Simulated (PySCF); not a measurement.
Someone meant to run M06/def2-TZVP in PySCF on calcium atom (Ca), singlet.

Here is a job for PySCF.
```python
from pyscf import gto, scf, dft

mol = gto.Mole()
mol.atom = '''
    Ca    0.00000000    0.00000000    0.00000000
'''
mol.basis = 'def2-tzvp'
mol.verbose = 4
mol.spin = 2
mol.build()

mf = dft.UKS(mol)
mf.xc = 'm06'
mf.kernel()
mf.analyze()
```

The log (banner, timings and long lists left out):

```
spin_pop of  0 Ca 5dx2-y2    0.00002
 ** Mulliken Spin Density (per atom)  **
spin density of  0 Ca =      2.00000
 ** Mulliken pop alpha/beta on meta-lowdin orthogonal AOs **
 ** Mulliken pop       alpha | beta **
pop of  0 Ca 1s        1.00000 | 1.00000
pop of  0 Ca 2s        0.99994 | 0.99992
pop of  0 Ca 3s        0.99995 | 0.99982
pop of  0 Ca 4s        0.99363 | 0.00015
pop of  0 Ca 5s        0.00580 | 0.00002
pop of  0 Ca 6s        0.00008 | 0.00008
pop of  0 Ca 2px       0.99998 | 0.99998
pop of  0 Ca 2py       0.99998 | 0.99998
pop of  0 Ca 2pz       0.99998 | 0.99998
pop of  0 Ca 3px       0.99998 | 0.99994
pop of  0 Ca 3py       0.99996 | 0.99995
pop of  0 Ca 3pz       0.99995 | 0.99996
pop of  0 Ca 4px       0.67361 | 0.00004
pop of  0 Ca 4py       0.29285 | 0.00003
pop of  0 Ca 4pz       0.02908 | 0.00003
pop of  0 Ca 5px       0.00189 | 0.00003
pop of  0 Ca 5py       0.00083 | 0.00002
pop of  0 Ca 5pz       0.00010 | 0.00002
pop of  0 Ca 6px       0.00119 | 0.00001
pop of  0 Ca 6py       0.00053 | 0.00001
pop of  0 Ca 6pz       0.00007 | 0.00001
pop of  0 Ca 3dxy      0.00018 | 0.00000
pop of  0 Ca 3dyz      0.00001 | 0.00000
pop of  0 Ca 3dz^2     0.00006 | 0.00000
pop of  0 Ca 3dxz      0.00002 | 0.00000
pop of  0 Ca 3dx2-y2    0.00003 | 0.00000
pop of  0 Ca 4dxy      0.00007 | 0.00000
pop of  0 Ca 4dyz      0.00000 | 0.00000
pop of  0 Ca 4dz^2     0.00003 | 0.00000
pop of  0 Ca 4dxz      0.00001 | 0.00000
pop of  0 Ca 4dx2-y2    0.00001 | 0.00000
pop of  0 Ca 5dxy      0.00012 | 0.00000
pop of  0 Ca 5dyz      0.00000 | 0.00000
pop of  0 Ca 5dz^2     0.00004 | 0.00000
pop of  0 Ca 5dxz      0.00001 | 0.00000
pop of  0 Ca 5dx2-y2    0.00002 | 0.00000
In total            11.00000 | 9.00000
 ** Mulliken atomic charges   ( Nelec_alpha | Nelec_beta ) **
charge of  0Ca =     -0.00000  (    11.00000      9.00000 )
Dipole moment(X, Y, Z, Debye): -0.00001, -0.00002,  0.00003
```

Question: Why isn't this the intended calculation, and what should change?

Answer: The spin (2S in PySCF) was typed as 2, which an even electron count allows, so the run is the 4s¹4p¹ triplet (11 alpha, 9 beta electrons) instead of the 4s² singlet. The run doesn't converge: `SCF not converged.`. Mend: spin=0.
```diff
 mol.basis = 'def2-tzvp'
-mol.spin = 2
 mol.build()
-mf = dft.UKS(mol)
+mf = dft.RKS(mol)
 mf.xc = 'm06'
```
The mended run converges to -677.53524 Eh.
